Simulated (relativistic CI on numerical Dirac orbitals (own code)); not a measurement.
Computed by Dirac-Coulomb-Breit CI, orbitals from a KLI potential per configuration, model QED, unscaled Slater integrals (own radial code, finite nucleus).

The strongest absorption lines from the ground level of an ion, among the configurations computed and to levels below about 7750 eV (vacuum wavelength in nm, gf): 0.18055 (0.3), 0.23107 (1.3), 0.23614 (0.13), 0.24580 (4.6), 0.25950 (4), 0.29099 (0.42), 0.30222 (0.31), 0.32338 (0.23).

Question: Which ion is it?
A. No LXXV
B. Hs LXXXI
C. No LXXVII
D. Cm LXIX

Answer: A. No LXXV has 28 electrons and the ground level 3s2.3p6.3d10 1S_0; the strongest line goes to 3s2.3p6.3d9.4f 1P°_1. The pattern of lines fixes the number of electrons, and along that sequence the line energies rise steadily with the charge (about as its square where n changes within one kind of shell, about linearly where n is kept but much faster in heavy ions where fine structure, which grows about as Z⁴, sets the gap, and irregularly where shells cross), which fixes Z. Configurations outside the model, such as inner-shell arrays, can give stronger lines. At this charge energies of transitions that change n are usually good to better than 1 %, and those within a shell (Δn = 0) to a few per cent.

LS names give the leading component of a level, which can be under half, so a name can repeat, a term be missing and a line seem to break the LS rules.

Timing: the calculation behind this took 0.67 s on one thread (processor not recorded).
